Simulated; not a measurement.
A CCSD(T) single point on C2H8O2Si (`CO[SiH2]OC`).

```yaml
crystal:
  periodic: [false, false, false]
  atoms:
    - {symbol: C, position_ang: [0.658420, -1.478655, 1.568550]}
    - {symbol: O, position_ang: [0.834597, -0.477234, 0.596976]}
    - {symbol: Si, position_ang: [-0.031606, 0.909219, 0.504732]}
    - {symbol: O, position_ang: [-0.009476, 1.451468, -1.030688]}
    - {symbol: C, position_ang: [-0.511611, 0.711532, -2.121358]}
    - {symbol: H, position_ang: [1.206665, -1.238887, 2.485603]}
    - {symbol: H, position_ang: [1.045851, -2.419031, 1.171799]}
    - {symbol: H, position_ang: [-0.399189, -1.618587, 1.822377]}
    - {symbol: H, position_ang: [-1.421320, 0.596003, 0.951731]}
    - {symbol: H, position_ang: [0.563524, 1.995738, 1.315344]}
    - {symbol: H, position_ang: [0.126568, -0.149899, -2.338371]}
    - {symbol: H, position_ang: [-0.531831, 1.363946, -2.995504]}
    - {symbol: H, position_ang: [-1.530593, 0.354375, -1.931190]}
basis:
  gaussian: {orbitals: def2-TZVPP}
correlation: {method: ccsd_t}
```

```sh
$ dft run in.yaml --threads 2 --pin off --events-out ev --progress --plain --max-ram 32768MiB --backend cuda --devices 0, --max-vram 18GiB
```

Log, shortened:

```
Functional definition: HF
1635 factors; integrals over basis functions are off by at most 1.1e-3 eV
mean field evaluation 1: about -14124.7424 eV, gradient 4.4e1 eV
mean field evaluation 2: about -14125.0710 eV, gradient 4.4e1 eV
mean field evaluation 4: about -14129.0408 eV, gradient 4.5e0 eV
mean field evaluation 8: about -14129.1049 eV, gradient 2.1e-1 eV
mean field -14129.10502977 eV, -519.2350327925 hartree, gradient 2.4e-6 eV, S^2 0.000000; 0 other end points of the search recorded, 0 dependent functions left out
9 core orbitals not correlated: weight in the atoms' cores, before any rotation towards them, 1.000 or more for the frozen orbitals, at most 0.000 for the correlated occupied ones
reference -14129.10502977 eV, -519.2350327925 hartree; 16, 16 occupied and 253, 253 virtual orbitals, 1635 factors
second order -25.71965248 eV of doubles, -0.00000000 eV of singles
cycle   1  -26.17149376 eV  change   -4.5e-1 eV  update   1.1e-1
cycle   2  -26.80280020 eV  change   -6.3e-1 eV  update   3.0e-2
cycle   3  -26.94253639 eV  change   -1.4e-1 eV  update   1.5e-2
cycle   4  -26.92978959 eV  change    1.3e-2 eV  update   3.2e-3
cycle   5  -26.92953127 eV  change    2.6e-4 eV  update   1.5e-3
cycle   6  -26.93034541 eV  change   -8.1e-4 eV  update   4.6e-4
cycle   7  -26.93012181 eV  change    2.2e-4 eV  update   2.0e-4
cycle   8  -26.93004926 eV  change    7.3e-5 eV  update   5.3e-5
cycle   9  -26.93006828 eV  change   -1.9e-5 eV  update   1.9e-5
perturbative correction -0.95393389 eV, -0.0350564238 hartree
Total energy: -14156.98903193 eV, -520.2597509716 hartree
```

Run time 19 s (2 threads of an AMD EPYC 7R13 on a shared host and a share of an NVIDIA H100 80 GB); peak host memory 0.81 GiB.

MP2 recovers 92.2 % of the CCSD(T) correlation energy and the triples give 3.4 %; T1 = 0.0111.
